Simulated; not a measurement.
A set of 12 reactions (ligand exchange), with CCSD(T)/CBS values in kJ/mol:

| reaction | ΔE |
| --- | --- |
| `[OH][SnH2][SiH2]Cl` + `[SiH3]S` → `[SiH3]S[SiH2]Cl` + `[OH][SnH3]` | -47.9 |
| `[BH2][SnH2][CH2]Cl` + `CSC=N` → `BN=CSC` + `Cl[CH2][SnH3]` | -111.8 |
| `[F][Sb]([SiH3])[SiH3]` + `OB(O)O` → `OB(O)O[SiH3]` + `[F][SbH][SiH3]` | -51.6 |
| `[OH][GeH2][SeH]` + `C[SiH](O)O` → `C[SiH](O)[O][GeH2][OH]` + H₂Se | 3.5 |
| `[SiH3][SiH2][CH2][GaH2]` + `OBO` → `OBO[SiH2][SiH3]` + `[CH3][GaH2]` | -68.5 |
| `BOCCC` + `OC[SiH](F)F` → `BOC[SiH](F)F` + `CCCO` | 1.7 |
| `[SiH3][SiH2]BCl` + `BN` → `BN[SiH2][SiH3]` + `BCl` | -43.6 |
| `[SiH3]C1BN1` + `[OH][GaH2]` → `[SiH3][O][GaH2]` + `B1CN1` | -104.8 |
| `OC(O)(O)O[SiH3]` + `NB[SeH]` → `[SiH3]NB[SeH]` + `OC(O)(O)O` | 37.2 |
| `C[SiH2]N[SiH](O)O` + `C[SiH](O)O` → `C[SiH](O)O[SiH](O)O` + `C[SiH2]N` | -59.4 |
| `[CH3][AlH][SiH2]C` + `NC[SiH3]` → `[CH3][AlH][NH]C[SiH3]` + `C[SiH3]` | -104.0 |
| `[SiH3]C1(S)CO1` + `NC(=O)S` → `O=C(S)N[SiH3]` + `SC1CO1` | -62.8 |

Gas-phase electronic energies from the program, PBE0-D4/def2-TZVP geometries. CCSD(T)/CBS is the MP2 limit (def2-TZVPP, def2-QZVPP) plus CCSD(T) − MP2 in def2-TZVPP, frozen cores. This one scheme is used for every species. Functionals use def2-TZVPP. B3LYP here is the variant with VWN-RPA as its local correlation; programs differ in this. def2 core potentials past Kr. For Ga, Ge, Sb, Se, Sn outer-core shells are correlated without core-valence functions, which leaves a few kJ/mol of doubt a bond. Scalar relativity is left out up to krypton. One conformer a species, not always the lowest. Close contacts that the SMILES don't draw, and that count in the energies: Cl···B 2.10 Å in `[BH2][SnH2][CH2]Cl`.

(1) Give the mean, mean absolute and largest difference (level minus CCSD(T)/CBS, kJ/mol) for: PBE-D4, PBE0-D4, B3LYP-D4, ωB97X-V, ωB97M-V, B2PLYP, r2SCAN, PBE0, HF/def2-TZVPP, MP2/def2-TZVPP, CCSD/def2-TZVPP, CCSD(T)/def2-TZVPP, HF/CBS(def2), MP2/CBS(def2). (Best estimate.)

The largest T1 diagnostic in the set is 0.015, for `NC(=O)S` (customary mark 0.02).

CCSD(T)/CBS is a level of theory with its own doubt, and the functionals carry their triple-zeta basis error, so these figures describe this set and don't rank the functionals.

Answers

(1) Computed: 
```json
{"level": "PBE-D4", "mean": "8.7", "mean absolute": "10.3", "largest": "20.0"}
{"level": "PBE0-D4", "mean": "5.4", "mean absolute": "6.8", "largest": "13.6"}
{"level": "B3LYP-D4", "mean": "-2.7", "mean absolute": "4.1", "largest": "-24.7"}
{"level": "ωB97X-V", "mean": "-1.4", "mean absolute": "2.8", "largest": "-9.6"}
{"level": "ωB97M-V", "mean": "-1.9", "mean absolute": "2.7", "largest": "-8.6"}
{"level": "B2PLYP", "mean": "-3.8", "mean absolute": "4.6", "largest": "-20.0"}
{"level": "r2SCAN", "mean": "0.7", "mean absolute": "3.5", "largest": "-13.8"}
{"level": "PBE0", "mean": "5.5", "mean absolute": "7.3", "largest": "14.7"}
{"level": "HF/def2-TZVPP", "mean": "-14.2", "mean absolute": "15.1", "largest": "-43.7"}
{"level": "MP2/def2-TZVPP", "mean": "-2.9", "mean absolute": "3.2", "largest": "-10.0"}
{"level": "CCSD/def2-TZVPP", "mean": "-3.8", "mean absolute": "3.8", "largest": "-11.4"}
{"level": "CCSD(T)/def2-TZVPP", "mean": "-2.1", "mean absolute": "2.1", "largest": "-6.3"}
{"level": "HF/CBS(def2)", "mean": "-15.2", "mean absolute": "16.2", "largest": "-44.0"}
{"level": "MP2/CBS(def2)", "mean": "-0.8", "mean absolute": "2.9", "largest": "-9.2"}
```

Wall times of runs on species here (3 to 15 atoms): PBE-D4/def2-TZVPP single point (47 runs), 0.6 to 14 s each on 2 to 4 threads, plus one NVIDIA H100 GPU for 3 of the runs; B3LYP-D4/def2-TZVPP single point (47 runs), 0.7 to 11 s each on 2 to 4 threads, plus one NVIDIA H100 GPU for 3 of the runs; B97M-V/def2-TZVPP single point (32 runs), 1.7 to 17 s each on 2 to 4 threads; CCSD(T)/def2-QZVPP single point (8 runs), 4.3 s to 8.6 min each on 2 to 4 threads, plus one NVIDIA H100 GPU for 3 of the runs; PBE0-D4/def2-TZVP relaxation (47 runs), 2.9 to 74 s each on 2 to 4 threads, plus one NVIDIA H100 GPU for 3 of the runs; PBE0-D4/def2-TZVP vibrational analysis (32 runs), 3.1 s to 6 min each on 2 to 4 threads. They ran on various AMD EPYC, Arm Neoverse and Intel Xeon processors (where recorded). Some hosts and some GPUs were shared with other jobs. The program was a development build.
